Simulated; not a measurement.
Task: Coulomb parameter of the 5f shell of neutral fermium in the model configuration [Rn] 5f11 7s2 7p1, as a second difference U = [E(n + 0.5) + E(n - 0.5) - 2 E(n)] / (0.5)^2 with all orbitals relaxed. "Bare": the charge of the atom changes with n. "Screened": the 7p shell takes up the change at fixed total charge, which measures U(5f,5f) + U(7p,7p) - 2 U(5f,7p). Method: scalar-relativistic Kohn-Sham, LDA (Slater exchange, Perdew-Wang correlation), spin-unpolarised, spherical densities, point nucleus; computed with a radial shooting solver on a logarithmic mesh with Libxc functionals. Estimate both.

Result: U(bare) = 12.163 eV, U(screened by 7p) = 6.649 eV, against the Slater integral F0(5f,5f) = 23.176 eV with frozen orbitals. The step up makes a negative ion, whose loosely bound charge lowers the bare value.

Timing: 5 timed runs behind this took 0.23 to 0.24 s of wall time each (median 0.23 s), on one thread (processor not recorded).
